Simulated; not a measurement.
Cost and result up the ladder for (Me2In-mu-CCH)2 (C8H14In2) (24 atoms). Total charge 0; singlet. Geometry: PBE-D4/def2-SVP.

```tsv
atom	x (Å)	y (Å)	z (Å)
In1	1.127	1.092	0.479
C2	2.753	0.051	1.472
C3	0.505	3.095	-0.080
C4	-0.802	0.177	1.468
C5	-1.372	0.328	2.560
In6	-1.128	-1.094	-0.479
C7	-0.491	-3.088	0.099
C8	-2.768	-0.090	-1.488
C9	0.786	-0.165	-1.478
C10	1.376	-0.279	-2.564
H11	2.501	-1.025	1.514
H12	3.694	0.186	0.905
H13	2.884	0.437	2.501
H14	1.260	3.561	-0.743
H15	-0.459	3.023	-0.618
H16	0.374	3.720	0.825
H17	-1.870	0.461	3.514
H18	0.506	-3.012	0.573
H19	-0.424	-3.743	-0.791
H20	-1.208	-3.522	0.822
H21	-2.855	-0.453	-2.530
H22	-2.560	0.997	-1.495
H23	-3.719	-0.277	-0.952
H24	1.892	-0.378	-3.513
```

The program on 2 threads of AMD EPYC 7R13 on a shared host and a share (18 GiB) of an NVIDIA H100 80GB HBM3. Times are rough, and most runs start from the orbitals of an earlier one. PBE0-D4/def2-TZVP serves as the yardstick here, not as an exact answer. Differences are given only for rows in sets of like size (and for xTB, whose basis is part of the method), since another set adds its own error. Binding counts from free atoms at the same level (In doublet, C triplet, H doublet; other spins of the atoms weren't run), without zero-point energy or a counterpoise term.

In the def2 sets In takes a core potential; there is no spin–orbit coupling. HSE06 is defined as in plane-wave codes, on full-range PBE exchange. Correlated methods freeze 16 core orbitals; core or outer-core shells of In are correlated, in sets that lack core-valence functions. The rows differ in basis, and correlated rows in double-zeta sets carry the largest basis error. Single mean-field runs in def2-TZVP are fitted with def2-universal-jkfit.

Correlated methods converge slowly with the basis, most of all in double-zeta sets.

| level | functions | wall time | binding energy per atom (eV) | difference from PBE0-D4/def2-TZVP (eV) |
| --- | --- | --- | --- | --- |
| HF/def2-TZVP | 432 | 1.9 s | 2.87 | -1.06 |
| PBE-D4/def2-TZVP | 432 | 2.7 s | 4.00 | 0.06 |
| PBE0-D4/def2-TZVP | 432 | 2.9 s | 3.93 | 0.00 |
| HSE06-D4/def2-TZVP | 432 | 2.9 s | 3.93 | 0.00 |
| PBE-D4/def2-SVP | 234 | 3 s | 4.01 | – |
| MP2/def2-TZVP | 432 | 3.1 s | 3.87 | -0.07 |
| BLYP-D4/def2-TZVP (with forces) | 432 | 3.4 s | 3.89 | -0.04 |
| r2SCAN-D4/def2-TZVP (with forces) | 432 | 4.3 s | 3.93 | 0.00 |
| PBE0-D4/def2-SVP | 234 | 4.6 s | 3.95 | – |
| CCSD(T)/def2-SVP | 234 | 9.5 s | 3.76 | – |
